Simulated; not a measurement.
Program: an electronic-structure code.

input.yaml

```yaml
crystal:
  periodic: [false, false, false]
  atoms:
    - { symbol: Ge, position_ang: [0.093875, -0.10684, 0.167211] }
    - { symbol: H, position_ang: [-0.00383, -0.251021, 1.690146] }
    - { symbol: Ge, position_ang: [2.328846, -0.008343, -0.82211] }
    - { symbol: H, position_ang: [3.059921, -1.325937, -0.540692] }
    - { symbol: H, position_ang: [2.193394, 0.211656, -2.329868] }
    - { symbol: H, position_ang: [3.100796, 1.152165, -0.185316] }
    - { symbol: Cl, position_ang: [-0.985704, 1.738592, -0.273861] }
    - { symbol: O, position_ang: [-0.763335, -1.421044, -0.618911] }
    - { symbol: H, position_ang: [0.243875, -0.00684, 0.167211] }
basis:
  gaussian: { orbitals: def2-mTZVP }
hamiltonian:
  xc: hf
md:
  timestep: 0.25
  n_steps: 25
  ensemble: nvt_langevin
  temperature: 700.0
  initial_velocities: maxwell_boltzmann
  seed: 876289
  friction: 0.01
```

Run as:

```bash
$ dft run input.yaml --threads 2 --pin off --max-ram 3072MiB --backend cpu --events-out ev --progress --plain --runs-dir out
```

Problem. Is this a sound run?

Solution. The last atom was typed 0.18 Å from the first. The program accepted the input, but its numbers aren't properties of this system. The calculation hadn't finished when its time ran out.

```
md step     0: t =     0.00 fs  T =   622.2 K  F+E_penalty+E_count = -126706.77913552 eV  E_kin = 0.723856 eV  (66 SCF iters)
md step     1: t =     0.25 fs  T = 5495021.8 K  F+E_penalty+E_count = -127563.27702543 eV  E_kin = 6392.578600 eV  (46 SCF iters)
md step     2: t =     0.50 fs  T = 5467643.9 K  F+E_penalty+E_count = -127559.66011603 eV  E_kin = 6360.728852 eV  (76 SCF iters)
md step     3: t =     0.75 fs  T = 5441836.1 K  F+E_penalty+E_count = -127558.81484961 eV  E_kin = 6330.705569 eV  (49 SCF iters)
md step     4: t =     1.00 fs  T = 5412828.3 K  F+E_penalty+E_count = -127558.57342699 eV  E_kin = 6296.959640 eV  (45 SCF iters)
md step     5: t =     1.25 fs  T = 5387213.7 K  F+E_penalty+E_count = -127558.38269571 eV  E_kin = 6267.161114 eV  (44 SCF iters)
md step     6: t =     1.50 fs  T = 5359380.1 K  F+E_penalty+E_count = -127558.18267066 eV  E_kin = 6234.781205 eV  (43 SCF iters)
md step     7: t =     1.75 fs  T = 5334169.9 K  F+E_penalty+E_count = -127557.94891602 eV  E_kin = 6205.453194 eV  (42 SCF iters)
md step     8: t =     2.00 fs  T = 5304937.0 K  F+E_penalty+E_count = -127557.66525359 eV  E_kin = 6171.445412 eV  (41 SCF iters)
md step     9: t =     2.25 fs  T = 5276869.4 K  F+E_penalty+E_count = -127557.32129568 eV  E_kin = 6138.793148 eV  (40 SCF iters)
md step    10: t =     2.50 fs  T = 5251174.7 K  F+E_penalty+E_count = -127556.91052235 eV  E_kin = 6108.901469 eV  (40 SCF iters)
md step    11: t =     2.75 fs  T = 5224864.7 K  F+E_penalty+E_count = -127556.42880997 eV  E_kin = 6078.294058 eV  (39 SCF iters)
md step    12: t =     3.00 fs  T = 5198883.0 K  F+E_penalty+E_count = -127555.88034136 eV  E_kin = 6048.068455 eV  (38 SCF iters)
md step    13: t =     3.25 fs  T = 5174083.0 K  F+E_penalty+E_count = -127555.27456384 eV  E_kin = 6019.217641 eV  (36 SCF iters)
md step    14: t =     3.50 fs  T = 5144486.4 K  F+E_penalty+E_count = -127554.62063278 eV  E_kin = 5984.786702 eV  (37 SCF iters)
md step    15: t =     3.75 fs  T = 5118992.6 K  F+E_penalty+E_count = -127553.93575468 eV  E_kin = 5955.128762 eV  (36 SCF iters)
md step    16: t =     4.00 fs  T = 5093079.0 K  F+E_penalty+E_count = -127553.24889145 eV  E_kin = 5924.982491 eV  (35 SCF iters)
md step    17: t =     4.25 fs  T = 5064240.9 K  F+E_penalty+E_count = -127552.59118071 eV  E_kin = 5891.434015 eV  (35 SCF iters)
md step    18: t =     4.50 fs  T = 5038676.2 K  F+E_penalty+E_count = -127551.99300808 eV  E_kin = 5861.693468 eV  (35 SCF iters)
md step    19: t =     4.75 fs  T = 5013692.8 K  F+E_penalty+E_count = -127551.48991356 eV  E_kin = 5832.629352 eV  (35 SCF iters)
md step    20: t =     5.00 fs  T = 4986854.7 K  F+E_penalty+E_count = -127551.10206818 eV  E_kin = 5801.407536 eV  (29 SCF iters)
md step    21: t =     5.25 fs  T = 4962954.6 K  F+E_penalty+E_count = -127550.84784058 eV  E_kin = 5773.603549 eV  (29 SCF iters)
md step    22: t =     5.50 fs  T = 4937921.8 K  F+E_penalty+E_count = -127550.74714234 eV  E_kin = 5744.481849 eV  (29 SCF iters)
md step    23: t =     5.75 fs  T = 4914826.6 K  F+E_penalty+E_count = -127550.80086900 eV  E_kin = 5717.614357 eV  (29 SCF iters)
Error: SIGTERM received: run cancelled behind 160 evaluations of the mean field
```

Time and hardware: the run behind this (9 atoms in its input) was stopped at its time limit after 90 s of wall time on 2 threads of Intel Xeon Platinum 8488C (Sapphire Rapids), with a peak memory of 0.41 GiB. The host was shared, and the program was a development build.
